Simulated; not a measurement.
Reactions of CH5BrFNSi, SMILES `N[SiH](Br)CF`.

Isolated molecules relaxed with PBE0-D4/def2-TZVP; ΔE leaves out vibrations. CBS: MP2 limit from def2 TZ/QZ plus the TZ coupled-cluster correction, frozen cores. This one scheme is used for every species. DFT in def2-TZVPP. Open shells (•) are unrestricted, without spin–orbit coupling. For Br, Se outer-core shells are correlated without core-valence functions, which leaves a few kJ/mol of doubt a bond. Scalar relativity is left out up to krypton. Each species was taken in one conformer, which may not be the lowest.

| reaction | B2PLYP (kJ/mol) | CCSD(T)/CBS(def2) (kJ/mol) |
| --- | --- | --- |
| `N[SiH](Br)CF` + CH₃OH → `CO[SiH](N)Br` + `CF` | -128 | -127 |
| `N[SiH](Br)CF` → `[CH2]F`• + `N[SiH]Br`• | 348 | 372 |
| `N[SiH](Br)CF` → `NCF` + `[SiH]Br` | 255 | 269 |
| `N[SiH](Br)CF` → `[CH2]` (triplet) + `N[SiH](F)Br` | 210 | 216 |
| `N[SiH](Br)CF` → `FCBr` + `N[SiH]` | 289 | 304 |
| `N[SiH](Br)CF` + H–F → `N[SiH](F)Br` + `CF` | -170 | -161 |
| `N[SiH](Br)CF` + H₂O → `N[SiH](O)Br` + `CF` | -129 | -122 |
| `N[SiH](Br)CF` + H₂Se → `N[SiH]([SeH])Br` + `CF` | -80 | -84 |
| `N[SiH](Br)CF` + HCl → `N[SiH](Cl)Br` + `CF` | -117 | -115 |
| `N[SiH](Br)CF` + H₂ → `C[SiH](N)Br` + H–F | -137 | -145 |

Largest T1 diagnostic: 0.015, for `N[SiH]`.

Wall-clock times of runs on species here (2 to 11 atoms): PBE0-D4/def2-TZVPP single point (21 runs), 0.05 to 7.5 s each; PBE0-D4/def2-TZVP vibrational analysis (19 runs), 0.15 s to 2.6 min each. They ran on 2 to 4 threads of various AMD EPYC, Arm Neoverse and Intel Xeon processors (where recorded). Some hosts were shared, and the program was a development build.
